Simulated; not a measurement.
Reactions of ClGeHS (`[SH][Ge][Cl]`).

Computed with an electronic-structure code on PBE0-D4/def2-TZVP structures; ΔE is electronic, products minus reactants. CBS: MP2 limit from def2 TZ/QZ plus the TZ coupled-cluster correction, frozen cores. This one scheme is used for every species. DFT in def2-TZVPP. B3LYP here is the variant with VWN-RPA as its local correlation; programs differ in this. For Br, Ge, Ti outer-core shells are correlated without core-valence functions, which leaves a few kJ/mol of doubt a bond. Scalar relativity is left out up to krypton. Each species was taken in one conformer, which may not be the lowest.

```
                                                                                                                                 reaction  CCSD(T)/CBS(def2) (eV)
                                                                         `[SH][Ge][Cl]` + `CC(C)O[SiH3]` → `[SiH3][O][Ge][Cl]` + `CC(C)S`                   -0.39
                                                                                                  `[SH][Ge][Cl]` + H₂ → `[Cl][GeH]` + H₂S                    1.01
                                                                                      `[SH][Ge][Cl]` + `OBCBr` → `[SH][Ge][Br]` + `OBCCl`                   -0.08
                                                              `[SH][Ge][Cl]` + `C[C@@H]1C[Si@@H]1F` → `[F][Ge][SH]` + `C[C@H]1C[Si@H]1Cl`                       ?
                                                                                              `[SH][Ge][Cl]` + HBr → `[Cl][Ge][Br]` + H₂S                       ?
                                                                                            `[SH][Ge][Cl]` + CH₃SH → `C[S][Ge][SH]` + HCl                    0.16
`[SH][Ge][Cl]` + `CC1=CC(C(F)(F)F)=[O+][Ti-]([OH])([Cl])([Cl])[O]1` → `[OH][Ge][SH]` + `CC1=CC(C(F)(F)F)=[O+][Ti-]([Cl])([Cl])([Cl])[O]1`                    0.18
```

(1) Fill in the missing values. (Estimate.)

Largest T1 diagnostic: 0.022, for `CC1=CC(C(F)(F)F)=[O+][Ti-]([Cl])([Cl])([Cl])[O]1`.

Results:

(1) The program gave: `[SH][Ge][Cl]` + `C[C@@H]1C[Si@@H]1F` → `[F][Ge][SH]` + `C[C@H]1C[Si@H]1Cl`: +0.40 eV; `[SH][Ge][Cl]` + HBr → `[Cl][Ge][Br]` + H₂S: -0.34 eV.

Wall times of runs on species here (2 to 19 atoms): PBE0-D4/def2-TZVPP single point (21 runs), 0.05 to 5 s each on 2 to 11 threads, plus one NVIDIA H100 GPU for 2 of the runs; PBE0-D4/def2-TZVP relaxation (21 runs), 0.15 to 99 s each on 2 to 11 threads, plus one NVIDIA H100 GPU for 3 of the runs; CCSD(T)/def2-TZVPP single point (21 runs), 0.1 s to 17 min each on 2 to 11 threads, plus one NVIDIA H100 GPU for 3 of the runs; PBE0-D4/def2-TZVP vibrational analysis (17 runs), 0.15 s to 4.6 min each on 2 to 4 threads. They ran on various AMD EPYC, Arm Neoverse and Intel Xeon processors (where recorded). Some hosts and some GPUs were shared, and the program was a development build.
